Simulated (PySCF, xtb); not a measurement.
CH₈ClN₃Si, SMILES N[Si](Cl)(N)CN. Other conformers were not sampled.

Harmonic wavenumbers (cm⁻¹) from GFN2-xTB (xtb) at its own minimum, in rising order: 46, 112, 136, 157, 183, 196, 217, 232, 306, 350, 432, 497, 527, 682, 751, 791, 829, 867, 939, 1010, 1043, 1101, 1282, 1320, 1478, 1509, 1516, 1572, 2961, 2976, 3379, 3407, 3468, 3477, 3509, 3517.

Q: What does PBE-D3(BJ)/def2-SVP run with PySCF 2.14.0 give at its own minimum? (The exact figures need the calculation; the answer reports its results.)

A: 79, 130, 145, 201, 227, 233, 256, 318, 337, 359, 379, 444, 468, 645, 710, 767, 808, 855, 896, 912, 1052, 1073, 1217, 1335, 1373, 1472, 1490, 1595, 2957, 3013, 3378, 3453, 3474, 3503, 3571, 3608. Paired by order, the mean absolute difference is 38 cm⁻¹ and the zero-point energies are 66.9 and 66.8 kcal/mol.
